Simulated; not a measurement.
C3H12InN3 (`C[NH][In]([NH]C)[NH]C`). The species carries charge 0 and has multiplicity 1. In: def2 effective core potential. The structure was optimised at the PBE0-D4/def2-TZVP level. It is one conformer, not always the lowest.

```xyz
19

C     0.164    0.482    3.026
N    -0.417    0.886    1.765
In   -0.001    0.000   -0.001
N    -0.839    0.716   -1.691
C    -1.442    2.026   -1.801
N     0.861   -1.825   -0.015
C     1.241   -2.529   -1.219
H     1.147    0.927    3.241
H    -0.498    0.735    3.864
H     0.290   -0.604    3.050
H    -0.625    1.872    1.741
H    -0.438    0.408   -2.564
H    -1.946    2.286   -0.866
H    -0.734    2.838   -2.023
H    -2.212    2.043   -2.582
H     1.462   -2.051    0.762
H     0.516   -2.332   -2.014
H     2.233   -2.261   -1.613
H     1.237   -3.615   -1.061
```

(1) What is the dipole moment at ωB97M-V/def2-TZVPP? (Estimate.)

(2) And with PBE, r2SCAN, B3LYP? (Best estimate.)

(3) Give the Mulliken charges with ωB97M-V, B3LYP, PBE in def2-TZVPP. (An estimate is asked.)

## Answers

(1) The calculation gave: 1.71 D, with components (1.47, 0.84, -0.22) D in this frame, pointing from negative to positive charge.

(2) The calculation gave: PBE 1.45 D, r2SCAN 1.50 D, B3LYP 1.59 D.

(3) Computed: 
| atom | ωB97M-V | B3LYP | PBE |
| --- | --- | --- | --- |
| C1 | -0.23 | -0.17 | -0.18 |
| N2 | -0.42 | -0.42 | -0.37 |
| In3 | 0.72 | 0.69 | 0.54 |
| N4 | -0.42 | -0.42 | -0.37 |
| C5 | -0.23 | -0.17 | -0.18 |
| N6 | -0.42 | -0.42 | -0.37 |
| C7 | -0.23 | -0.17 | -0.18 |
| H8 | 0.11 | 0.08 | 0.09 |
| H9 | 0.11 | 0.09 | 0.08 |
| H10 | 0.09 | 0.08 | 0.08 |
| H11 | 0.09 | 0.11 | 0.13 |
| H12 | 0.09 | 0.11 | 0.13 |
| H13 | 0.09 | 0.08 | 0.08 |
| H14 | 0.11 | 0.08 | 0.09 |
| H15 | 0.11 | 0.09 | 0.08 |
| H16 | 0.09 | 0.11 | 0.13 |
| H17 | 0.09 | 0.08 | 0.08 |
| H18 | 0.11 | 0.08 | 0.09 |
| H19 | 0.11 | 0.09 | 0.08 |

B3LYP here is the variant with VWN-RPA as its local correlation; programs differ in this.

Wall times of runs on this molecule (19 atoms): PBE0-D4/def2-TZVPP single point, 2.3 s; B97M-V/def2-TZVPP single point, 3.6 s; wB97M-V/def2-TZVPP single point, 8.5 s; PBE0-D4/def2-TZVP relaxation, 21 s. They ran on one NVIDIA H100 GPU, with 2 threads of AMD EPYC 7R13. The hosts and some GPUs were shared, and the program was a development build.
